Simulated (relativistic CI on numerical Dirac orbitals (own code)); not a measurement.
Level scheme of Pa9+

Computed by Dirac-Coulomb-Breit CI, KLI orbitals optimised for each configuration, QED by a radiative potential, unscaled Slater integrals (own radial code, finite nucleus).

CI space (outside the closed core [Xe] 4f14 5d10): 6s2.6p2, 6s2.6p.5f, 6s.6p3, 6s2.6p.6d, 6p4, 6s2.5f.6d, 6s.6p2.6d, 6s2.6p.6f, 6s.6p.5f2, 6s.6p2.5f, 6s2.5f.7s, 6s2.6p.7s, 6p3.5f, 6s2.5f2, 6s.5f2.6d, 6s.5f3, 6s2.6d2, 6s.6d3, 6s.5f.6d2, 6p2.5f2, 6p.5f3, 6p.5f2.6d, 6p.5f2.6f. Double excitations out of closed p, d and f shells are left out; levels of such configurations are missing from the list, as are those of other unlisted configurations, and high levels can miss mixing partners.

The lowest level is 6s2.6p2 3P_0, with 73 % of that term; Hund's rules for 6s2.6p2 give 3P with J = 0, in agreement.

```
No.  Configuration  Term  J   E (eV)   %  Next component (%)  Landé g       jj configuration (%)
  1        6s2.6p2    3P  0   0.0000  73               26 1S                        6p1/2^2 (98)
  2        6s2.6p2    3P  1  10.4586  99      1 6s.6p2.6d 3P    1.501           6p1/2 6p3/2 (99)
  3        6s2.6p2    1D  2  11.4016  59               38 3P    1.192           6p1/2 6p3/2 (97)
  4      6s2.6p.5f    3G  3  20.7033  70               22 1F    0.832           6p1/2 5f5/2 (99)
  5      6s2.6p.5f    3F  2  21.5248  38       20 6s2.6p2 3P    0.999           6p1/2 5f5/2 (72)
  6      6s2.6p.5f    3D  3  22.0227  46               35 3F    1.178           6p1/2 5f7/2 (98)
  7      6s2.6p.5f    3G  4  22.3644  45               30 3F    1.098           6p1/2 5f7/2 (98)
  8        6s2.6p2    3P  2  23.2138  39               32 1D    1.151               6p3/2^2 (70)
  9        6s2.6p2    1S  0  25.2963  71               25 3P                        6p3/2^2 (96)
 10         6s.6p3   5S°  2  29.6923  46              36 3P°    1.668              6s 6p3/2 (88)
 11      6s2.6p.5f    1F  3  32.0870  36               35 3F    0.961           6p3/2 5f5/2 (94)
 12      6s2.6p.5f    3F  4  32.7399  54               44 3G    1.159           6p3/2 5f7/2 (52)
 13      6s2.6p.5f    3D  2  33.1796  52               38 3F    0.959           6p3/2 5f5/2 (96)
 14      6s2.6p.5f    3G  5  33.4654  99         1 6p3.5f 3G    1.200           6p3/2 5f7/2 (99)
 15      6s2.6p.5f    3D  3  33.5125  52               24 1F    1.194           6p3/2 5f7/2 (93)
 16         6s.6p3   3D°  1  33.6030  46              21 3P°    0.931              6s 6p3/2 (81)
 17      6s2.6p.5f    3D  1  33.8438  99         1 6p3.5f 3D    0.498           6p3/2 5f5/2 (99)
 18      6s2.6p.5f    1G  4  34.4067  72               15 3F    1.042           6p3/2 5f5/2 (51)
 19      6s2.6p.5f    1D  2  35.5223  65               26 3D    1.029           6p3/2 5f7/2 (95)
 20      6s2.6p.6d   3F°  2  38.3380  32    26 6s.6p2.5f 5G°    0.674      6s 6p1/2^2 5f5/2 (53)
 21         6s.6p3   3D°  2  38.8197  41              35 5S°    1.462      6s 6p1/2 6p3/2^2 (77)
 22      6s.6p2.5f   5G°  3  39.3661  29              22 3F°    1.120      6s 6p1/2^2 5f5/2 (70)
 23      6s2.6p.6d   3F°  2  40.0088  31    26 6s.6p2.5f 5G°    0.726           6p1/2 6d3/2 (48)
 24      6s.6p2.5f   5D°  4  40.4969  29              24 3F°    1.307      6s 6p1/2^2 5f7/2 (88)
 25         6s.6p3   3D°  3  40.6755  56    15 6s2.6p.6d 3D°    1.253      6s 6p1/2 6p3/2^2 (56)
 26      6s.6p2.5f   3G°  3  42.3336  35              18 1F°    1.001      6s 6p1/2^2 5f7/2 (63)
 27        6s2.5f2    3H  4  42.5954  93                5 1G    0.810               5f5/2^2 (90)
 28      6s2.6p.6d   3D°  1  43.0385  48              18 1P°    0.938           6p1/2 6d3/2 (76)
 29        6s2.5f2    3H  5  43.1926  99        1 6p2.5f2 3H    1.033           5f5/2 5f7/2 (99)
 30        6s2.5f2    3F  2  43.4118  93                5 1D    0.683               5f5/2^2 (74)
 31         6s.6p3   3P°  0  43.6617  91     6 6s2.6p.6d 3P°               6s 6p1/2 6p3/2^2 (91)
 32        6s2.5f2    3H  6  43.7785  97                1 1I    1.164               5f7/2^2 (76)
 33        6s2.5f2    3F  3  43.8324  98        1 6p2.5f2 3F    1.083           5f5/2 5f7/2 (98)
 34        6s2.5f2    3F  4  43.9161  57               38 1G    1.137           5f5/2 5f7/2 (88)
 35      6s2.6p.6d   3P°  2  44.0100  29       20 6s.6p3 3D°    1.160           6p1/2 6d5/2 (62)
 36      6s2.6p.6d   3F°  3  44.2195  47       27 6s.6p3 3D°    1.140           6p1/2 6d5/2 (55)
 37        6s2.5f2    1G  4  44.6999  54               41 3F    1.101               5f7/2^2 (94)
 38         6s.6p3   3P°  1  45.3654  44              22 3D°    1.196      6s 6p1/2 6p3/2^2 (73)
 39        6s2.5f2    1D  2  45.5286  63               30 3P    1.138           5f5/2 5f7/2 (64)
 40        6s2.5f2    3P  0  45.7488  96                3 1S                        5f5/2^2 (71)
 41        6s2.5f2    1I  6  45.9517  97                1 3H    1.002           5f5/2 5f7/2 (76)
 42        6s2.5f2    3P  1  45.9621  98        1 6p2.5f2 3P    1.500           5f5/2 5f7/2 (98)
 43        6s2.5f2    3P  2  46.4438  68               29 1D    1.345               5f7/2^2 (84)
 44         6s.6p3   1D°  2  46.6282  45    13 6s2.6p.6d 3D°    1.173      6s 6p1/2 6p3/2^2 (57)
 45         6s.6p3   3S°  1  47.4901  41              26 1P°    1.374      6s 6p1/2 6p3/2^2 (81)
 46      6s.6p2.5f   5G°  3  47.6113  43              22 5D°    1.105  6s 6p1/2 6p3/2 5f5/2 (89)
 47      6s.6p2.5f   5G°  4  47.8613  62              24 5D°    1.222  6s 6p1/2 6p3/2 5f5/2 (56)
 48      6s.6p2.5f   5F°  2  47.9550  36              24 5D°    1.000  6s 6p1/2 6p3/2 5f5/2 (91)
 49      6s.6p2.5f   5F°  1  48.3707  74              11 5D°    0.263  6s 6p1/2 6p3/2 5f5/2 (96)
 50      6s.6p2.5f   5G°  5  48.6051  62              28 5F°    1.287  6s 6p1/2 6p3/2 5f7/2 (90)
 51      6s.6p2.5f   3G°  3  49.3604  31              30 5D°    1.185  6s 6p1/2 6p3/2 5f7/2 (87)
 52      6s.6p2.5f   3G°  4  49.5133  49              21 5D°    1.179  6s 6p1/2 6p3/2 5f5/2 (55)
 53        6s2.5f2    1S  0  50.0273  94                3 3P                        5f7/2^2 (71)
 54      6s.6p2.5f   3G°  5  50.0803  42              30 5F°    1.243  6s 6p1/2 6p3/2 5f5/2 (49)
 55      6s.6p2.5f   3F°  3  50.3561  34              31 5F°    1.184  6s 6p1/2 6p3/2 5f5/2 (75)
 56      6s.6p2.5f   5D°  2  50.4241  25              20 5F°    1.122  6s 6p1/2 6p3/2 5f5/2 (82)
 57      6s.6p2.5f   3D°  2  50.6616  39              15 5D°    1.103  6s 6p1/2 6p3/2 5f7/2 (79)
 58      6s.6p2.5f   5D°  1  50.6620  46              19 3P°    1.195  6s 6p1/2 6p3/2 5f5/2 (79)
 59      6s.6p2.5f   5D°  0  50.7182  55              33 3P°           6s 6p1/2 6p3/2 5f5/2 (80)
 60      6s.6p2.5f   5G°  6  50.8077  58              39 3H°    1.263  6s 6p1/2 6p3/2 5f7/2 (90)
 61      6s.6p2.5f   3G°  4  50.8593  39              27 5F°    1.180  6s 6p1/2 6p3/2 5f7/2 (49)
 62      6s.6p2.5f   3G°  3  51.9136  41              27 3D°    1.014  6s 6p1/2 6p3/2 5f7/2 (53)
 63      6s.6p2.5f   3F°  4  51.9797  56              19 1G°    1.171  6s 6p1/2 6p3/2 5f7/2 (65)
 64      6s2.6p.6d   3P°  2  52.3672  24    17 6s.6p2.5f 3F°    1.202           6p3/2 6d5/2 (42)
 65      6s.6p2.5f   3G°  5  52.5162  56              18 1H°    1.143  6s 6p1/2 6p3/2 5f7/2 (56)
 66      6s.6p2.5f   3F°  2  52.8927  48              15 3D°    0.937  6s 6p1/2 6p3/2 5f7/2 (38)
 67      6s.6p2.5f   3D°  1  53.1315  49    10 6s2.6p.6d 3P°    0.833  6s 6p1/2 6p3/2 5f7/2 (62)
 68      6s2.6p.6d   3F°  4  53.1961  64    14 6s.6p2.5f 3H°    1.146           6p3/2 6d5/2 (64)
 69      6s.6p2.5f   1F°  3  53.5986  43              21 3F°    1.004  6s 6p1/2 6p3/2 5f5/2 (48)
 70      6s.6p2.5f   3H°  4  53.6499  29    26 6s2.6p.6d 3F°    1.037  6s 6p1/2 6p3/2 5f5/2 (56)
```

Energies count from the lowest computed level; ° marks odd parity. Filled j subshells are mostly left out of the jj labels.

The mean weight of the leading LS term, summed over parents, in these 70 levels is 57 %, and that of the leading jj configuration (from the same eigenvectors) 76 %, so jj coupling describes them better and the LS labels are nominal.

At this charge transitions that keep the count of f electrons are usually good to a few per cent. Levels and lines within the n = 5 or 6 shells can be off by up to 10 % or somewhat more, and those that change n by about 2 %, since core polarisation is missing. Levels that differ in their count of f electrons can be misplaced by several ten thousand cm⁻¹, since the correlation energy of f electrons is missing or only estimated; rates across such gaps can be off by orders of magnitude.

LS names give the leading component of a level, which can be under half, so a name can repeat, a term be missing and a line seem to break the LS rules.

Run time: the calculation behind this needed 5.2 s on one thread of AMD EPYC 7R43 (Zen 3). The host was shared, so the time is rough.
